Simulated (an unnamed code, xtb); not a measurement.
Two structures of CH2MgNSi

Structure a: a doublet given by its coordinates. Structure b: a doublet given by its coordinates. Both are isolated molecules in the gas phase, relaxed with B3LYP-D3(BJ)/6-311G**.

a (Å):

```xyz
6

C    -0.8091   -1.8241   -1.3735
Mg   -0.2713    0.9213    0.0017
N    -0.6103   -0.7738   -0.8614
Si   -1.2242   -3.3262   -2.3853
H     0.0245    2.3912    0.7541
H    -0.6635   -4.1910   -1.2599
```

Close contacts (Å): C1–N3 1.19, C1–Si4 1.86, Mg2–N3 1.93, Mg2–H5 1.68, Si4–H6 1.53.

b (Å):

```xyz
6

C    -2.4265   -1.0153   -0.0780
Mg    1.7375   -0.4210    1.0149
N    -1.4723   -0.4804   -0.5097
Si    0.0808    0.2483   -0.9700
H    -0.2190    1.6964   -1.1550
H     0.3730   -0.3031   -2.3234
```

Close contacts (Å): C1–N3 1.18, Mg2–Si4 2.67, N3–Si4 1.78, Si4–H5 1.49, Si4–H6 1.49.

**Question.** Which of the two would you expect CCSD(T)/def2-SVP + ΔMP2/def2-TZVPP electronic energies to favour?

**Answer.** Structure b; the calculation gives E(b) − E(a) = −0.422 eV.

The same difference at several levels:

| level | geometry | E(b) − E(a) (eV) | departure from the last row (eV) | job, with rough time for the two |
| --- | --- | --- | --- | --- |
| B3LYP-D3(BJ)/6-311G** | B3LYP-D3(BJ)/6-311G** | −0.314 | +0.108 | optimisation, 65 s |
| HF/def2-SVP | B3LYP-D3(BJ)/6-311G** | −0.760 | −0.338 | part of the CCSD(T) run |
| MP2/def2-SVP | B3LYP-D3(BJ)/6-311G** | −0.397 | +0.024 | part of the CCSD(T) run |
| CCSD(T)/def2-SVP | B3LYP-D3(BJ)/6-311G** | −0.357 | +0.064 | single point |
| CCSD(T)/def2-SVP + ΔMP2/def2-TZVPP | B3LYP-D3(BJ)/6-311G** | −0.422 |  | single point, 29 s |

None of the levels shown reverses the order. The largest departure from CCSD(T)/def2-SVP + ΔMP2/def2-TZVPP is that of HF/def2-SVP, 0.338 eV. Levels run at GFN2-xTB geometries aren't shown. The last row adds to CCSD(T) the change of the MP2 difference between the two basis sets, here −0.064 eV.

With harmonic frequencies from B3LYP-D3(BJ)/6-311G** (ideal gas, rigid rotor, one conformer each, 298.15 K, 1 atm): on the last row, ΔE + ΔZPE = −0.321, ΔH = −0.335, ΔG = −0.330 eV.

Open shells are spin-unrestricted. The correlated steps freeze 8 core orbitals; the last core shell of Mg is correlated, in a basis made for valence electrons. Programs: unnamed code; the last row on 2 threads of Intel(R) Xeon(R) Processor @ 2.70GHz on a shared host.

Timing: 12 timed runs behind this (inputs of 6 atoms), on 2 threads of Intel Xeon at 2.7 GHz. The machines were shared, so the times are rough. The unnamed code was a development build.
